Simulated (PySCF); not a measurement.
A mixed set of molecules.

All values: B3LYP/def2-SVPD (PySCF) at PBE0-D3(BJ)/def2-SVP geometries, gas phase, one conformer each. Core orbitals are frozen in the response; Δα² is half the sum of the squared differences of the principal polarisabilities. The calculation is non-relativistic, for germanium and bromine too.

(1) Rank by HOMO–LUMO gap, lowest first.
A. `C(F)(F)(F)C1OCCCO1`
B. `C[O+](C)[BH2-]C1CCC1`
C. `[BH3-][O+]1CCC[C@H]1CC`
D. `Sc1ccno1`
E. `C1C[C@H]2CC[C@@H]1O2`
F. `CCN[SiH3]`

(2) Rank by dipole moment, lowest first.
A. `C1[C@H]2CC[C@H](O2)C1`
B. `[SH:1][c:2]1[cH:3][cH:4][n:5][o:6]1` with H–S1–C2–C3 179°
C. `[F:1][C:2]([F:3])([F:4])[CH:5]1[O:6][CH2:7][CH2:8][CH2:9][O:10]1` with C2–C5–O6–C7 -81°, C5–O6–C7–C8 -51°, O6–C7–C8–C9 53°, C7–C8–C9–O10 -53°
D. `[Cl][Ge]([Cl])([Cl])[Br]` (GeBrCl3)
E. `[BH3-:1][O+:2]1[CH2:3][CH2:4][CH2:5][C@H:6]1[CH2:7][CH3:8]` with C5–C6–C7–C8 173°, B1–O2–C3–C4 -150°, O2–C3–C4–C5 33°, C3–C4–C5–C6 -39°, C4–C5–C6–C7 -88°
F. `[CH3:1][CH2:2][NH:3][SiH3:4]` with C1–C2–N3–Si4 -148°

(3) Rank by mean static polarisability, highest first.
A. `FC(F)(F)C1OCCCO1`
B. `C[O+](C)[BH2-]C1CCC1`
C. `CCN[SiH3]`
D. `[BH3-][O+]1CCC[C@H]1CC`

## Answers

(1) D (5.91 eV), F (6.68 eV), B (7.03 eV), C (7.37 eV), E (7.61 eV), A (8.12 eV).

(2) D (0.50 D), F (1.18 D), A (1.65 D), B (2.18 D), C (2.84 D), E (5.38 D).

(3) B (13.99 Å³), D (13.72 Å³), A (10.08 Å³), C (9.50 Å³).

All values together:

```csv
SMILES,formula,μ (D),HOMO (eV),LUMO (eV),α (Å³),Δα (Å³),electrons,α per electron (Å³),ΔSCF removal energy (eV)
[Cl][Ge]([Cl])([Cl])[Br],BrCl3Ge,0.50,-8.99,-3.04,13.76,1.33,118,0.117,–
C[O+](C)[BH2-]C1CCC1,C6H15BO,4.59,-6.96,0.06,13.99,2.78,64,0.219,8.98
C1C[C@H]2CC[C@@H]1O2,C6H10O,1.65,-7.25,0.35,10.26,1.22,54,0.190,9.61
CCN[SiH3],C2H9NSi,1.18,-6.54,0.14,9.50,2.57,42,0.226,8.84
Sc1ccno1,C3H3NOS,2.18,-6.78,-0.87,9.69,6.15,52,0.186,8.99
[BH3-][O+]1CCC[C@H]1CC,C6H15BO,5.38,-7.29,0.08,13.72,2.06,64,0.214,9.59
FC(F)(F)C1OCCCO1,C5H7F3O2,2.84,-7.90,0.22,10.08,1.73,80,0.126,10.07
```

Conformers: `[CH3:1][O+:2]([CH3:3])[BH2-:4][CH:5]1[CH2:6][CH2:7][CH2:8]1` with C1–O2–B4–C5 -57°, O2–B4–C5–C6 -160°, B4–C5–C6–C7 99°, C5–C6–C7–C8 17°, C6–C7–C8–C5 -17°, B4–C5–C8–C7 -95°; `[CH3:1][CH2:2][NH:3][SiH3:4]` with C1–C2–N3–Si4 -148°; `[SH:1][c:2]1[cH:3][cH:4][n:5][o:6]1` with H–S1–C2–C3 179°; `[BH3-:1][O+:2]1[CH2:3][CH2:4][CH2:5][C@H:6]1[CH2:7][CH3:8]` with C5–C6–C7–C8 173°, B1–O2–C3–C4 -150°, O2–C3–C4–C5 33°, C3–C4–C5–C6 -39°, C4–C5–C6–C7 -88°; `[F:1][C:2]([F:3])([F:4])[CH:5]1[O:6][CH2:7][CH2:8][CH2:9][O:10]1` with C2–C5–O6–C7 -81°, C5–O6–C7–C8 -51°, O6–C7–C8–C9 53°, C7–C8–C9–O10 -53°.

A dash marks a removal energy that wasn't run or isn't settled.

**Question.** By how much does the ΔSCF value exceed −ε(HOMO) over the species that have both?

**Answer.** By 2.02 to 2.36 eV, 2.23 eV on average, over 6 species.

Cost: 7 timed runs behind this (TDDFT B3LYP/def2-SVPD; inputs of 5 to 23 atoms) needed 27 s to 14 min of wall time each (median 98 s), on one thread of various AMD EPYC and Arm Neoverse processors (where recorded). Some hosts were shared with other jobs.
